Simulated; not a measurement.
The numbers below are computed, except where a source is named.
The ruthenium ion Ru2+, configuration [Kr] 4d6 (the NIST ground configuration).

Level of theory: scalar-relativistic Kohn-Sham, MS2 meta-GGA, spin-polarised, spherical densities, finite nucleus; open shells are filled with parallel spins first (spin-orbit coupling, left out, can overturn this in heavy ions); meta-GGA in the generalised Kohn-Sham scheme; Fermi nuclear charge, rms radius 4.4809 fm (a radial shooting solver on a logarithmic mesh with Libxc functionals).

Energy parts (eV):
total: -123262.799
kinetic: 127468.455
electron-nucleus: -296518.698
Hartree: 49402.183
exchange-correlation: -3614.739

Orbitals (lengths in bohr, moments of r in powers of bohr; <r^-3> diverges for s and p1/2):
orbital,occ.,eigenvalue (eV),<r^-3>,<r^4>
1s up,1,-21984.27,-,5.903e-06
1s down,1,-21984.26,-,5.903e-06
2s up,1,-3184.811,-,0.001072
2s down,1,-3184.392,-,0.001072
2p up,3,-2849.783,2997,0.0007714
2p down,3,-2849.417,2997,0.0007711
3s up,1,-581.8448,-,0.05237
3s down,1,-581.7255,-,0.05228
3p up,3,-470.8423,513.9,0.05742
3p down,3,-470.5821,513.4,0.05726
3d up,5,-294.1205,69.17,0.05982
3d down,5,-293.5223,69.13,0.05950
4s up,1,-99.3072,-,2.080
4s down,1,-96.2796,-,2.047
4p up,3,-68.6547,76.42,3.243
4p down,3,-65.3190,77.87,3.220
4d up,5,-25.3330,6.125,13.60
4d down,1,-21.8322,6.024,16.15

The highest occupied level is 4d down at -21.832 eV. The density falls to 0.001 e/bohr^3 at r = 3.46 bohr. The electron density at the nucleus is 1.125e+05 e/bohr^3 (large components only). Summed over all electrons, <r^2> = 30.83 bohr^2, which gives a Langevin (diamagnetic) susceptibility term of -24.4 x 10^-6 cm^3/mol. The spin density at the nucleus is -3.635 e/bohr^3 (1s -0.138, 2s -1.631, 3s 0.877, 4s -2.742).

The calculation behind this needed 0.21 s (wall time) on one thread (processor not recorded).
